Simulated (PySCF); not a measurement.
The complex [Cr(CN)5]2- (charge -2) contains Cr(III), shell d3. The structure is a PBE0-D3(BJ)/def2-SVP, IEF-PCM water geometry optimised for multiplicity 4; coordination square pyramidal, point group C4v, metal–donor distances 1.98–2.05 Å.

The d shell alone is too small an active space for [Cr(CN)5]2- (an active orbital has only 0.69 squared overlap with the free ion's shell): its levels, fitted parameters, g values and moments show what this model gives and aren't sound predictions.

```
11

Cr    0.0000    0.0000    0.0000
C     2.0479    0.0000   -0.1441
N     3.2119    0.0000   -0.2219
C    -2.0479    0.0000   -0.1441
N    -3.2119    0.0000   -0.2219
C     0.0000   -2.0479   -0.1441
N     0.0000   -3.2119   -0.2219
C     0.0000    2.0479   -0.1441
N     0.0000    3.2119   -0.2219
C     0.0000    0.0000    1.9771
N     0.0000    0.0000    3.1433
```

Method (PySCF 2.14, density fitting): CASSCF(3,5) with orbitals averaged over all microstates of the shell, strongly contracted NEVPT2 on the averaged canonical orbitals; basis x2c-TZVPall on the metal, x2c-SVPall elsewhere; spin-free X2C; IEF-PCM water; spin-orbit coupling by state interaction with the mean-field operator over all roots.

(1) Which term lies lowest, and with what spin?

(2) List the excited states of the same spin.

(3) Which is the lowest state of another spin?

(4) Give the fitted ligand-field and repulsion parameters.

(5) What are the magnetic parameters?

NEVPT2 lifts 4E from 14326 to 16633 cm⁻¹; on the d shell alone such lifts tend to overshoot. NEVPT2 on the d shell alone tends to put d–d bands too high for such charged or covalently bound ions.

The job took 24 s on one thread of Arm Neoverse V1 (shared host), with 188 basis functions and a peak of 0.85 GiB, launched as `OMP_NUM_THREADS=1 python lf_run.py task.json out`.

Results:

(1) 4B1 (S = 3/2, orbital degeneracy 1), orbital occupations from the lowest 1.0 1.0 1.0 0.0 0.0, by NEVPT2.

(2) By NEVPT2: 4E at 16633 cm⁻¹ (601 nm); 4A2 at 21834 cm⁻¹ (458 nm); 4B2 at 32048 cm⁻¹ (312 nm); 4E at 39021 cm⁻¹ (256 nm); 4E at 50247 cm⁻¹; 4A2 at 50881 cm⁻¹. The strongest, at 16633 cm⁻¹, has f = 1.7e-03.

(3) 2A1 at 15890 cm⁻¹ by NEVPT2; CASSCF alone puts it at 17987 cm⁻¹ above the same ground state.

(4) At CASSCF level (the NEVPT2 levels don't fit a ligand-field model well): orbital energies 0, 0, 1356, 12099, 26969 cm⁻¹; B = 907 cm⁻¹; C = 3556 cm⁻¹; B over its free-ion value at the same level 0.785; rms of the fit 490 cm⁻¹; ζ = 238 cm⁻¹ (free ion 278).

(5) The ground multiplet follows a spin Hamiltonian with S = 3/2, g = 1.974, 1.974, 1.987, D = 0.34 cm⁻¹, E/|D| = 0.00 (spin-orbit part alone); the lowest levels hold 100 % of the spin-free ground state. μeff is 3.85 μB at 300 K and 3.83 μB at 10 K; the spin-only value is 3.88 μB.
